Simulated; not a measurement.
Values are calculated unless marked as measured or tabulated.
Numerical settings for neutral darmstadtium, [Rn] 5f14 6d9 7s1. Level of theory: Dirac Kohn-Sham, PBE, spin-unpolarised, spherical densities, finite nucleus; open shells fill j = l - 1/2 first; Fermi nuclear charge, rms radius 6.05 fm (estimated from 0.836 A^(1/3) + 0.57 fm) (a radial shooting solver on a logarithmic mesh with Libxc functionals). The defaults (mesh step 0.008 in ln r, mesh end at 40 bohr or more with all orbitals vanishing there, Anderson mixing 0.5 over 9 steps, residual threshold near 1e-9 with the energy settled to 1e-9 hartree or 1e-11 of itself, here a cap of 86 iterations) give E = -45061.944 hartree and 6d5/2 at -4.812 eV in 15 iterations. Run on one thread of a shared host, so times are rough (Arm Neoverse V1): 0.22 s of CPU time, 0.22 s wall, 15 iterations on 2440 mesh points. Changes against that run (0 stands for a change within the tolerance of the run):

setting                    iterations         converged  E (mhartree)  e(6d5/2) (meV)  CPU (s)
mesh step in ln r 0.012            15               yes             0               0     0.16
mesh step in ln r 0.003            15               yes             0               0     0.56
mesh step in ln r 0.03             15               yes       +0.0404               0     0.07
mesh end (bohr) 3                  14  level above zero     +2.41e+03       +1.87e+04     0.16
mesh end (bohr) 1                  14  level above zero     +5.04e+05       +9.53e+05     0.15
residual threshold 1e-05           11               yes             0           -0.19     0.19
residual threshold 1e-13           26               yes             0               0     0.29
mixing 0.2                         20               yes             0               0     0.29
linear mixing, mixing 1            86                no      +1.1e+06       +4.82e+03      4.9
linear mixing, mixing 0.5          31               yes             0               0     0.36
mixing history 20                  20               yes             0               0     0.27
iteration cap 2                     2                no      +3.5e+03       -8.48e+03     0.05

Settled on a wrong energy, with an occupied level pushed above zero by the early mesh end: mesh end (bohr) 3 (+2.41 hartree); mesh end (bohr) 1 (+504 hartree). Apart from these: no run marked as converged misses the energy by more than 1 mhartree. A mesh that ends early acts as a hard wall.
